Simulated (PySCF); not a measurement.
Isomers of C5H13PSSi, mass 164.024 u with the commonest isotopes. Level of theory: PBE0/pcSseg-1 in PySCF (dipole) on a GFN2-xTB geometry, gas phase. One conformer each, none proved a minimum here; rigid rotors.

Question: Order these by rotational constant A, smallest first.
A. `[SiH3:1][C@@H:2]1[CH2:3][CH2:4][CH2:5][CH2:6][P@@H:7]1=[S:8]` with Si1–C2–C3–C4 -64°, C2–C3–C4–C5 -68°, C3–C4–C5–C6 65°, C4–C5–C6–P7 -56°
B. `[CH3:1][S:2]/[CH:3]=[C:4](\[CH3:5])[CH2:6][SiH2:7][PH2:8]` with C1–S2–C3–C4 -160°, C3–C4–C6–Si7 -89°, C4–C6–Si7–P8 44°, C6–Si7–P8–H -86° and -179°
C. `[SiH3:1][CH2:2][P:3]1[CH2:4][CH2:5][S:6][CH2:7][CH2:8]1` with Si1–C2–P3–C4 -74°, C2–P3–C4–C5 -163°, P3–C4–C5–S6 72°, C4–C5–S6–C7 -63°, C5–S6–C7–C8 62°
D. `[CH3:1][C@@H:2]1[C@H:3]([SiH3:4])[CH2:5][P@@:6]1([CH3:7])=[S:8]` with C1–C2–C3–Si4 29°, C2–C3–C5–P6 -21°, C3–C5–P6–C7 127°, C1–C2–P6–C5 101°

Answer: A (1538 MHz), B (1590 MHz), D (2110 MHz), C (2795 MHz).

Question: Order these by dipole moment, smallest first.
A. `[SiH3:1][C@@H:2]1[CH2:3][CH2:4][CH2:5][CH2:6][P@@H:7]1=[S:8]` with Si1–C2–C3–C4 -64°, C2–C3–C4–C5 -68°, C3–C4–C5–C6 65°, C4–C5–C6–P7 -56°
B. `[CH3:1][S:2]/[CH:3]=[C:4](\[CH3:5])[CH2:6][SiH2:7][PH2:8]` with C1–S2–C3–C4 -160°, C3–C4–C6–Si7 -89°, C4–C6–Si7–P8 44°, C6–Si7–P8–H -86° and -179°
C. `[SiH3:1][CH2:2][P:3]1[CH2:4][CH2:5][S:6][CH2:7][CH2:8]1` with Si1–C2–P3–C4 -74°, C2–P3–C4–C5 -163°, P3–C4–C5–S6 72°, C4–C5–S6–C7 -63°, C5–S6–C7–C8 62°
D. `[CH3:1][C@@H:2]1[C@H:3]([SiH3:4])[CH2:5][P@@:6]1([CH3:7])=[S:8]` with C1–C2–C3–Si4 29°, C2–C3–C5–P6 -21°, C3–C5–P6–C7 127°, C1–C2–P6–C5 101°

Answer: B (0.83 D), C (1.15 D), D (4.37 D), A (4.97 D).

Question: Order these by rotational constant C, smallest first.
A. `[SiH3:1][CH2:2][P:3]1[CH2:4][CH2:5][S:6][CH2:7][CH2:8]1` with Si1–C2–P3–C4 -74°, C2–P3–C4–C5 -163°, P3–C4–C5–S6 72°, C4–C5–S6–C7 -63°, C5–S6–C7–C8 62°
B. `[CH3:1][S:2]/[CH:3]=[C:4](\[CH3:5])[CH2:6][SiH2:7][PH2:8]` with C1–S2–C3–C4 -160°, C3–C4–C6–Si7 -89°, C4–C6–Si7–P8 44°, C6–Si7–P8–H -86° and -179°
C. `[SiH3:1][C@@H:2]1[CH2:3][CH2:4][CH2:5][CH2:6][P@@H:7]1=[S:8]` with Si1–C2–C3–C4 -64°, C2–C3–C4–C5 -68°, C3–C4–C5–C6 65°, C4–C5–C6–P7 -56°
D. `[CH3:1][C@@H:2]1[C@H:3]([SiH3:4])[CH2:5][P@@:6]1([CH3:7])=[S:8]` with C1–C2–C3–Si4 29°, C2–C3–C5–P6 -21°, C3–C5–P6–C7 127°, C1–C2–P6–C5 101°

Answer: A (545.0 MHz), B (565.2 MHz), D (652.5 MHz), C (755.7 MHz).

| SMILES | point group | Ia (u·Å²) | Ib (u·Å²) | Ic (u·Å²) | κ | μa (D) | μb (D) | μc (D) |
| --- | --- | --- | --- | --- | --- | --- | --- | --- |
| [SiH3]CP1CCSCC1 | C1 | 180.80 | 820.21 | 927.25 | -0.94 | 0.95 | 0.55 | 0.33 |
| CS/C=C(\C)C[SiH2]P | C1 | 317.78 | 679.09 | 894.17 | -0.65 | 0.80 | 0.14 | 0.19 |
| C[C@@H]1[C@H]([SiH3])C[P@@]1(C)=S | C1 | 239.49 | 692.56 | 774.49 | -0.89 | 3.15 | 2.77 | 1.23 |
| [SiH3][C@@H]1CCCC[P@@H]1=S | C1 | 328.59 | 476.27 | 668.75 | -0.22 | 4.89 | 0.62 | 0.60 |

Time and hardware: 4 timed runs behind this (PBE0/pcSseg-1 NMR shielding; inputs of 21 atoms) needed 2.1 to 2.5 min of wall time each, on one thread of Intel Xeon at 2.5 GHz (where recorded). Some hosts were shared with other jobs, which can slow a run.
